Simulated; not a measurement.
Charge is removed step by step from the 2p down level of Rg, starting from [He] 2s2 2p(up 3, down 3) 3s2 3p6 3d10 4s2 4p6 4d10 4f14 5s2 5p6 5d10 5f14 6s2 6p6 6d10 7s1. Method: scalar-relativistic Kohn-Sham, PBE, spin-polarised, spherical densities, point nucleus; open shells are filled with parallel spins first (spin-orbit coupling, left out, can overturn this in heavy ions); computed with a radial shooting solver on a logarithmic mesh with Libxc functionals.

removed (e),E - E(0) (eV),eigenvalue (eV),E minus straight line (eV)
0,0.000,-28724,0.000
0.25,7169.7,-28825,-37.636
0.5,14364.4,-28925,-50.191
0.75,21584,-29025,-37.648
1,28829,-29126,0.000

Removing the whole electron costs 28829 eV by Delta-SCF, against 28724 eV from minus the eigenvalue at the starting occupation. Slater's transition state (half an electron removed) gives 28925 eV. Integrating minus the eigenvalue over the occupation (Janak's theorem) gives 28925 eV. In this scalar-relativistic scheme the density is built from large components alone, so the theorem holds only approximately. The mean slope of the eigenvalue, de/dn, is 401 eV per electron.

Timing: 5 timed runs behind this took 0.43 to 0.44 s of wall time each (median 0.44 s), on one thread (processor not recorded).
